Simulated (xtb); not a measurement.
C$_{6}$H$_{11}$N$_{2}$, charge -1, singlet, at a GFN2-xTB geometry (a state made from the parent by changing its charge). Base run: GFN2-xTB (xtb).

Here is a job for xtb.
```
$ xtb mol.xyz --gfn 2 --chrg -1 --json

# file mol.xyz
19

C     -1.35478424    -0.32057441     1.63004056
C     -1.07756315    -0.22688917     0.11633367
C     -2.01169093    -1.20509723    -0.61434423
C     -1.37743007     1.20367267    -0.36193770
N      0.27566245    -0.61836612    -0.22694756
C      1.29040269    -0.01790131     0.29349956
C      2.59037517     0.04531759    -0.42718374
N      2.96944616     1.18744988    -0.66190595
H     -2.39584031    -0.07969580     1.84936242
H     -1.14255768    -1.32918864     1.98126033
H     -0.71528809     0.37192070     2.17295069
H     -3.05868894    -0.95837036    -0.43372325
H     -1.82053476    -2.21981762    -0.27263143
H     -1.81322385    -1.16447791    -1.68221941
H     -0.68583867     1.90072135     0.10630165
H     -2.40023133     1.49568559    -0.11697651
H     -1.23572690     1.26484727    -1.43900997
H      1.17516755     0.79407832     1.03532982
H      3.02114578    -0.93045796    -0.79711868
```

The base run was repeated with changes; each row names its change, and settings that it needs were set with it.

```tsv
change	ΔE vs base (mEh)	HOMO-LUMO gap (eV)	SCF cycles
base	0.000	1.31	12
etemp = 1000	-0.006	1.32	12
etemp = 10000	-50.275	1.92	11
file = coord	0.000	1.31	12
alpb = acetone	-85.527	1.40	12
acc = 1000	0.085	1.33	7
```

ALPB and GBSA are two models with their own fitted parameters for each solvent, which aren't always the measured dielectric constant.
